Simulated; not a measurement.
The numbers below are computed, except where a source is named.
U XXVII, configuration [Kr] 4d10 4f14 5s2 5p4.

Level of theory: scalar-relativistic Kohn-Sham, BLYP, spin-polarised, spherical densities, finite nucleus; open shells are filled with parallel spins first (spin-orbit coupling, left out, can overturn this in heavy ions); Fermi nuclear charge, rms radius 5.8571 fm (a radial shooting solver on a logarithmic mesh with Libxc functionals).

Energy parts (eV):
total: -753490.07
kinetic: 886110.73
electron-nucleus: -1861938.78
Hartree: 234499.73
exchange-correlation: -12161.75

Orbitals (lengths in bohr, moments of r in powers of bohr; r(90%) holds 90 % of the orbital's charge):
orbital  occ.  eigenvalue (eV)      <r^2>  r(90%)       <r^4>
1s up       1        -116613.8  0.0002620  0.0253   1.961e-07
1s down     1        -116613.2  0.0002620  0.0253   1.960e-07
2s up       1        -22358.25   0.003911  0.0895  0.00002682
2s down     1        -22357.91   0.003911  0.0895  0.00002682
2p up       3        -18705.65   0.003494  0.0873  0.00002437
2p down     3        -18705.13   0.003494  0.0873  0.00002437
3s up       1        -6137.464    0.02501   0.217   0.0009429
3s down     1        -6137.055    0.02501   0.217   0.0009428
3p up       3        -5122.172    0.02678   0.227    0.001122
3p down     3        -5121.719    0.02678   0.227    0.001121
3d up       5        -4240.056    0.02228   0.214   0.0008635
3d down     5        -4239.615    0.02228   0.214   0.0008635
4s up       1        -2039.508     0.1145   0.455     0.01867
4s down     1        -2038.774     0.1144   0.455     0.01865
4p up       3        -1705.189     0.1328   0.493     0.02557
4p down     3        -1704.404     0.1327   0.493     0.02550
4d up       5        -1368.774     0.1433   0.521     0.03123
4d down     5        -1367.882     0.1431   0.521     0.03109
4f up       7        -1013.460     0.1383   0.531     0.03288
4f down     7        -1012.500     0.1378   0.530     0.03259
5s up       1        -906.2578     0.4371   0.874      0.2594
5s down     1        -901.9631     0.4361   0.874      0.2587
5p up       3        -789.0082     0.5186   0.954      0.3669
5p down     1        -784.3965     0.5185   0.955      0.3674

The highest occupied level is 5p down at -784.40 eV. The spin density at the nucleus is -54.53 e/bohr^3 (1s -22.15, 2s 6.92, 3s 8.58, 4s 3.23, 5s -51.12).

Time and hardware: the run behind this took 0.27 s on one thread (processor not recorded).
